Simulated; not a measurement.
The numbers below are computed, except where a source is named.
The nickel ion Ni4+, 24 electrons, occupied as [Ar] 3d6.

Level of theory: non-relativistic Kohn-Sham, LDA (Slater exchange, Perdew-Wang correlation), spin-polarised, spherical densities, point nucleus; open shells are filled with parallel spins first (a radial shooting solver on a logarithmic mesh with Libxc functionals).

Energy parts (hartree):
total: -1501.22466
kinetic: 1499.66633
electron-nucleus: -3530.41747
Hartree: 588.05646
exchange-correlation: -58.52998

Orbitals (lengths in bohr, moments of r in powers of bohr):
| orbital | occ. | eigenvalue (hartree) | <r^2> | <r> | <r^4> |
|---|---|---|---|---|---|
| 1s up | 1 | -300.2156 | 0.004042 | 0.05492 | 0.00004163 |
| 1s down | 1 | -300.2144 | 0.004042 | 0.05492 | 0.00004162 |
| 2s up | 1 | -37.73747 | 0.07307 | 0.2490 | 0.009259 |
| 2s down | 1 | -37.63048 | 0.07284 | 0.2486 | 0.009195 |
| 2p up | 3 | -33.27822 | 0.05778 | 0.2171 | 0.006739 |
| 2p down | 3 | -33.19703 | 0.05754 | 0.2166 | 0.006677 |
| 3s up | 1 | -6.30090 | 0.6259 | 0.7374 | 0.6244 |
| 3s down | 1 | -6.11421 | 0.6325 | 0.7411 | 0.6403 |
| 3p up | 3 | -4.92789 | 0.6761 | 0.7595 | 0.7763 |
| 3p down | 3 | -4.74450 | 0.6869 | 0.7651 | 0.8065 |
| 3d up | 5 | -2.61357 | 0.8511 | 0.8287 | 1.541 |
| 3d down | 1 | -2.43495 | 0.8991 | 0.8491 | 1.753 |
| 4s up | 0 | -1.71811 | 4.254 | 1.944 | 26.52 |
| 4s down | 0 | -1.66154 | 4.433 | 1.985 | 28.86 |
| 4p up | 0 | -1.38260 | 5.271 | 2.159 | 41.39 |
| 4p down | 0 | -1.33678 | 5.539 | 2.213 | 45.71 |
| 4d up | 0 | -0.89089 | 8.811 | 2.774 | 119.1 |
| 4d down | 0 | -0.86293 | 9.417 | 2.869 | 135.4 |
| 4f up | 0 | -0.55528 | 16.29 | 3.792 | 413.3 |
| 4f down | 0 | -0.54668 | 17.16 | 3.900 | 453.6 |

The highest occupied level is 3d down at -66.258 eV. For comparison, the ionisation energy in NIST's Atomic Spectra Database is 76.1 eV (semi-empirical). In exact Kohn-Sham theory the highest level is minus the ionisation energy, but local and semilocal functionals leave it too shallow, through self-interaction and a potential that decays too fast; potentials with the right tail come closer. Spin moment in Bohr magnetons: 4. The spin density at the nucleus is -0.959 e/bohr^3 (1s -0.104, 2s -2.196, 3s 1.342), a Fermi contact field of -50.3 T. Virial ratio -V/T = 2.00104.

Timing: the run behind this took 0.14 s on one thread (processor not recorded).
